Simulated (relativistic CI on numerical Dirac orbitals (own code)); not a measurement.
# Calculated levels, At XXXIX

These numbers are calculated, not measured: Dirac-Coulomb-Breit CI, separate exchange-only KLI orbitals for each configuration, model QED, unscaled Slater integrals (own radial code, finite nucleus).

Configurations in the expansion (outside the closed core [Ar] 3d10): 4s2 4p6 4d10 4f, 4s2 4p6 4d9 4f2, 4s2 4p6 4d10 5s, 4s2 4p5 4d10 4f2, 4s2 4p6 4d10 5p, 4s 4p6 4d10 4f2, 4s2 4p6 4d10 5d, 4s2 4p6 4d9 4f 5s, 4s2 4p6 4d10 5f, 4s2 4p6 4d9 4f 5p, 4s2 4p6 4d10 5g, 4s2 4p6 4d10 6s, 4s2 4p6 4d10 6p, 4s2 4p5 4d10 4f 5s, 4s2 4p6 4d10 6d, 4s2 4p6 4d9 4f 5f, 4s2 4p6 4d10 6f, 4s2 4p6 4d10 7s, 4s 4p6 4d10 5s2, 4s2 4p6 4d10 7p, 4s2 4p5 4d10 4f 5d, 4p6 4d10 4f3, 4p6 4d9 4f4, 4p5 4d10 4f4. Double excitations out of closed p, d and f shells are left out; levels of such configurations are missing from the list, as are those of other unlisted configurations, and high levels can miss mixing partners. These lack a partner that the ground configuration has and come out too high: 4s2 4p6 4d9 4f 5s, 4s2 4p6 4d9 4f 5p, 4s2 4p5 4d10 4f 5s, 4s2 4p6 4d9 4f 5f, 4s2 4p5 4d10 4f 5d.

The lowest level is 4s2 4p6 4d10 4f 2F°_5/2, with 100 % of that term; Hund's rules for 4s2 4p6 4d10 4f give 2F° with J = 5/2, in agreement.

```csv
No.,Configuration,Term,J,E (eV),%,Landé g,Lifetime (s)
1,4s2 4p6 4d10 4f,2F°,5/2,0.000,100,0.852,
2,4s2 4p6 4d10 4f,2F°,7/2,9.353,100,1.138,2.03e-04
3,4s2 4p6 4d9 4f2,4F,3/2,247.147,90,0.446,2.22e-08
4,4s2 4p6 4d9 4f2,4F,5/2,247.665,49,0.922,6.45e-09
5,4s2 4p6 4d9 4f2,4G,7/2,250.515,39,1.014,7.44e-09
6,4s2 4p6 4d9 4f2,2K,13/2,253.141,44,0.970,6.95e+00
7,4s2 4p6 4d9 4f2,4H,9/2,254.398,36,1.000,2.13e-08
8,4s2 4p6 4d9 4f2,4D,5/2,254.828,25,1.035,1.89e-09
9,4s2 4p6 4d9 4f2,4I,11/2,256.272,33,0.972,5.47e-03
10,4s2 4p6 4d9 4f2,4F,7/2,256.370,38,1.172,2.05e-09
11,4s2 4p6 4d9 4f2,4D,3/2,257.426,46,1.095,6.94e-10
12,4s2 4p6 4d9 4f2,4G,7/2,258.418,41,1.042,1.20e-08
13,4s2 4p6 4d9 4f2,4F,9/2,258.474,54,1.226,3.17e-09
14,4s2 4p6 4d9 4f2,4F,5/2,259.513,38,0.943,1.22e-10
15,4s2 4p6 4d9 4f2,4P,1/2,259.606,54,1.598,5.00e-05
16,4s2 4p6 4d9 4f2,4K,15/2,259.768,73,1.085,2.68e-04
17,4s2 4p6 4d9 4f2,4D,7/2,261.301,37,1.121,2.10e-09
18,4s2 4p6 4d9 4f2,4H,11/2,261.382,46,1.168,1.56e-04
19,4s2 4p6 4d9 4f2,4H,9/2,261.616,28,1.020,7.55e-06
20,4s2 4p6 4d9 4f2,4H,13/2,262.664,48,1.143,5.50e-04
21,4s2 4p6 4d9 4f2,4K,17/2,263.556,65,1.131,2.17e-03
22,4s2 4p6 4d9 4f2,4D,5/2,263.706,32,1.083,1.53e-09
23,4s2 4p6 4d9 4f2,2H,9/2,264.178,47,0.992,7.18e-09
24,4s2 4p6 4d9 4f2,4I,13/2,265.370,42,1.058,1.20e-04
25,4s2 4p6 4d9 4f2,2H,11/2,265.575,30,1.061,1.23e-04
26,4s2 4p6 4d9 4f2,4G,9/2,265.597,40,1.095,4.01e-09
27,4s2 4p6 4d9 4f2,2D,3/2,265.716,67,0.970,3.19e-10
28,4s2 4p6 4d9 4f2,2G,7/2,266.237,34,1.082,2.29e-10
29,4s2 4p6 4d9 4f2,4D,1/2,266.383,40,0.945,7.99e-06
30,4s2 4p6 4d9 4f2,4D,5/2,268.268,33,1.176,4.81e-11
31,4s2 4p6 4d9 4f2,2D,3/2,268.988,35,1.086,7.81e-11
32,4s2 4p6 4d9 4f2,4H,11/2,269.311,49,1.146,5.79e-05
33,4s2 4p6 4d9 4f2,2L,17/2,270.516,65,1.095,1.55e-04
34,4s2 4p6 4d9 4f2,2G,9/2,270.634,44,1.056,1.54e-10
35,4s2 4p6 4d9 4f2,2F,7/2,270.641,55,1.142,3.52e-10
36,4s2 4p6 4d9 4f2,4I,15/2,271.073,70,1.151,2.91e-04
37,4s2 4p6 4d9 4f2,2I,13/2,271.379,54,1.127,1.23e-04
38,4s2 4p6 4d9 4f2,2G,7/2,271.547,36,1.095,2.78e-10
39,4s2 4p6 4d9 4f2,2D,5/2,273.132,31,1.152,3.39e-11
40,4s2 4p6 4d9 4f2,2H,11/2,273.176,50,1.110,1.38e-05
41,4s2 4p6 4d9 4f2,2H,11/2,274.019,46,1.109,9.04e-05
42,4s2 4p6 4d9 4f2,4F,9/2,274.384,34,1.124,4.59e-11
43,4s2 4p6 4d9 4f2,2D,5/2,274.454,31,0.925,9.19e-12
44,4s2 4p6 4d9 4f2,4H,13/2,275.604,50,1.135,1.84e-04
45,4s2 4p6 4d9 4f2,4F,7/2,275.688,40,1.140,2.77e-11
```

Energies count from the lowest computed level; ° marks odd parity; lifetimes are radiative, by E1, M1, E2, M2, E3 decay to levels of this space only.

The mean weight of the leading LS term, summed over parents, in these 45 levels is 48 %, and that of the leading jj configuration (from the same eigenvectors) 81 %, so jj coupling describes them better and the LS labels are nominal.

At this charge energies of transitions that change n are usually good to better than 1 %, and those within a shell (Δn = 0) to a few per cent.

LS names give the leading component of a level, which can be under half, so a name can repeat, a term be missing and a line seem to break the LS rules.

Time and hardware: the calculation behind this took 2.7 s of wall time on one thread of Arm Neoverse V1. The host was shared with other jobs.
